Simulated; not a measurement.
Species: the rubidium ion Rb4+. Configuration: [Ar] 3d10 4s1 4p4 (not the ground configuration).

All-electron calculation, scalar-relativistic Kohn-Sham, r2SCAN, spin-polarised, spherical densities, finite nucleus; open shells are filled with parallel spins first (spin-orbit coupling, left out, can overturn this in heavy ions); meta-GGA in the generalised Kohn-Sham scheme; Fermi nuclear charge, rms radius 4.2036 fm. Program: a radial shooting solver on a logarithmic mesh with Libxc functionals.

Energy parts (eV):
part                       energy
total                  -80994.487
kinetic                 82957.974
electron-nucleus      -193456.446
Hartree                 32212.909
exchange-correlation    -2708.924

Orbitals (lengths in bohr, moments of r in powers of bohr; <r^-3> diverges for s and p1/2):
\begin{tabular}{lrrrr}
orbital & occ. & eigenvalue (eV) & <r^-3> & <1/r> \\ \hline
1s up & 1 & -15126.48 & - & 37.87 \\
1s down & 1 & -15125.96 & - & 37.87 \\
2s up & 1 & -2078.015 & - & 8.450 \\
2s down & 1 & -2077.858 & - & 8.449 \\
2p up & 3 & -1846.246 & 1645 & 8.241 \\
2p down & 3 & -1845.864 & 1645 & 8.240 \\
3s up & 1 & -358.8861 & - & 2.819 \\
3s down & 1 & -358.3573 & - & 2.817 \\
3p up & 3 & -283.6349 & 250.3 & 2.660 \\
3p down & 3 & -283.0075 & 250.1 & 2.660 \\
3d up & 5 & -159.6243 & 30.97 & 2.394 \\
3d down & 5 & -158.8317 & 31.13 & 2.401 \\
4s up & 1 & -82.4136 & - & 0.9843 \\
4s down & 0 & -76.1597 & - & 0.9792 \\
4p up & 3 & -63.5802 & 32.78 & 0.8806 \\
4p down & 1 & -58.0921 & 31.12 & 0.8599 \\
4d up & 0 & -36.1294 & 3.079 & 0.6893 \\
4d down & 0 & -32.9397 & 2.493 & 0.6368 \\
5s up & 0 & -28.3680 & - & 0.4564 \\
5s down & 0 & -28.1957 & - & 0.4431 \\
\end{tabular}

The highest occupied level is 4p down at -58.092 eV. The configuration is held as typed, so some empty levels lie below it. The electron density at the nucleus is 5.571e+04 e/bohr^3 (large components only). Spin moment in Bohr magnetons: 3. The spin density at the nucleus is 65.24 e/bohr^3 (1s -0.13, 2s 0.70, 3s 1.04, 4s 63.63). Summed over all electrons, <r^2> = 18.42 bohr^2, which gives a Langevin (diamagnetic) susceptibility term of -14.6 x 10^-6 cm^3/mol. The density falls to 0.001 e/bohr^3 at r = 3.05 bohr.

Run time: the calculation behind this needed 0.12 s (wall time) on one thread (processor not recorded).
